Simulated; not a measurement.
All-electron atom: Se+ in [Ar] 3d9.5 4s2 4p3 5p0.5 (fractional occupations, a model configuration). All-electron calculation, Dirac Kohn-Sham, LDA (Slater exchange, Perdew-Wang correlation), spin-unpolarised, spherical densities, finite nucleus; open shells are shared between the two j in proportion to 2j + 1; Fermi nuclear charge, rms radius 4.14 fm. Program: a radial shooting solver on a logarithmic mesh with Libxc functionals.

Normalised radial functions P(r) = r R(r) (large component), r in bohr:

r,4p1/2
0.002304,0.0012
0.002682,0.0016
0.003122,0.0020
0.003635,0.0025
0.004198,0.0032
0.004887,0.0041
0.005689,0.0053
0.006623,0.0069
0.007649,0.0088
0.008904,0.0113
0.01037,0.0146
0.01207,0.0189
0.01394,0.0239
0.01622,0.0307
0.01889,0.0391
0.02199,0.0495
0.02539,0.0615
0.02956,0.0766
0.03442,0.0944
0.04007,0.1148
0.04664,0.1374
0.05387,0.1600
0.06271,0.1836
0.07301,0.2047
0.08499,0.2202
0.09815,0.2260
0.1143,0.2186
0.133,0.1929
0.1549,0.1456
0.1788,0.0799
0.2082,-0.0091
0.2424,-0.1114
0.2822,-0.2147
0.3259,-0.2988
0.3794,-0.3557
0.4417,-0.3642
0.5142,-0.3139
0.5938,-0.2107
0.6913,-0.0515
0.8048,0.1421
0.9369,0.3461
1.091,0.5337
1.26,0.6736
1.466,0.7632
1.707,0.7837
1.987,0.7369
2.295,0.6426
2.672,0.5106
3.111,0.3699
3.621,0.2425
4.182,0.1471
4.868,0.0774
5.668,0.0355
6.598,0.0139
7.62,0.0048
8.871,0.0013
10.33,0.0003
12.02,0.0000
13.88,0.0000
16.16,0.0000
18.82,0.0000

4p1/2: eigenvalue -19.408 eV, 2 radial nodes at r = 0.205, 0.721 bohr, <r> = 1.98 bohr, 90 % of the charge inside 2.98 bohr.

The run behind this took 0.12 s (wall time) on one thread (processor not recorded).
